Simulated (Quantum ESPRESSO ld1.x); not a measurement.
Question: These are the eigenvalues of the occupied orbitals of an atom or ion with whole-number occupations (Ry). Calculated with ld1.x of Quantum ESPRESSO 7.5: Dirac Kohn-Sham, HCTH/120, spin-unpolarised, spherical densities, point nucleus.

| orbital | eigenvalue |
|---|---|
| 1s1/2 | -10213.0 |
| 2s1/2 | -1964.80 |
| 2p1/2 | -1898.18 |
| 2p3/2 | -1489.87 |
| 3s1/2 | -508.405 |
| 3p1/2 | -478.311 |
| 3p3/2 | -382.357 |
| 3d3/2 | -336.548 |
| 3d5/2 | -317.967 |
| 4s1/2 | -135.806 |
| 4p1/2 | -121.997 |
| 4p3/2 | -96.0223 |
| 4d3/2 | -74.6253 |
| 4d5/2 | -69.9874 |
| 4f5/2 | -41.7402 |
| 4f7/2 | -40.4575 |
| 5s1/2 | -32.0039 |
| 5p1/2 | -26.3562 |
| 5p3/2 | -19.6754 |
| 5d3/2 | -11.5142 |
| 5d5/2 | -10.5241 |
| 6s1/2 | -5.51780 |
| 6p1/2 | -3.84179 |
| 6p3/2 | -2.79133 |
| 5f5/2 | -1.66736 |
| 5f7/2 | -1.53137 |
| 6d3/2 | -1.08927 |

Which element is it, and in what charge state? The configuration may be excited. Open shells, if any, fill j = l - 1/2 first.

Answer: Z = 99, einsteinium, charge +2: Es2+ in [Hg] 5f11 6p5 6d1. The list shows which subshells hold electrons but not how many an open one holds; the 1s level, -5106.5 hartree, gives Z - s = 101.1 by -(Z - s)^2/2, which with screening and relativity narrows Z to a few neighbours, and the depths of the outer levels then fix element, charge and occupations together.

Run time: the run behind this took 1.6 s of wall time on one thread (processor not recorded).
